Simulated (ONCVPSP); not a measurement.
# Configuration tests for La (Z = 57) (ONCV)

ONCVPSP 4.0.1 input, shortened (lines: element, Z, core and valence counts, functional; n l f; lmax; l rc ep ncon nbas qcut; lloc lpopt rc5 dvloc0; l nproj debl; icmod fcfact rcfact), PBE, scalar-relativistic:

```
  La 57.00    9    4        4      upf
    1    0    2.00
    2    0    2.00
    2    1    6.00
    3    0    2.00
    3    1    6.00
    3    2   10.00
    4    0    2.00
    4    1    6.00
    4    2   10.00
    5    0    2.00
    5    1    6.00
    5    2    1.00
    6    0    1.00
    3
    0    2.20    0.00    3    7    5.80
    1    2.00    0.00    3    6    3.90
    2    3.65    0.00    3    8    4.60
    3    3.90    0.04    4    7    3.00
    4    5    1.45    4.00
    0    2    1.70
    1    2    2.10
    2    2    0.30
    3    1    1.00
    1    0.35    0.00
```

In the d channel the program set the typed energies aside and used -0.313, 0.250 Ha. In the f channel the program set the typed energies aside and used -0.374 Ha.

Energies are relative to the spin-unpolarised reference configuration 5s2 5p6 5d1 6s1; without spin polarisation the order of configurations can differ from experiment.

| valence configuration | charge | ΔE all-electron (eV) | error AE − PS (meV) |
| --- | --- | --- | --- |
| 5s2 5p6 5d1 6s2 | 0 | -5.966 | +0.5 |
| 5s2 5p6 5d1 6s0 | +2 | 10.888 | -2.7 |
| 5s2 5p6 5d0 6s0 | +3 | 29.838 | +9.5 |
| 5s2 5p5 5d1 6s2 | +1 | 21.006 | -27 |

Note: no bound ghost flagged; GHOST(+) flagged for s at 89.8 eV.

Cost: the ONCVPSP run behind this took 6 s (wall time) on one thread (processor not recorded).
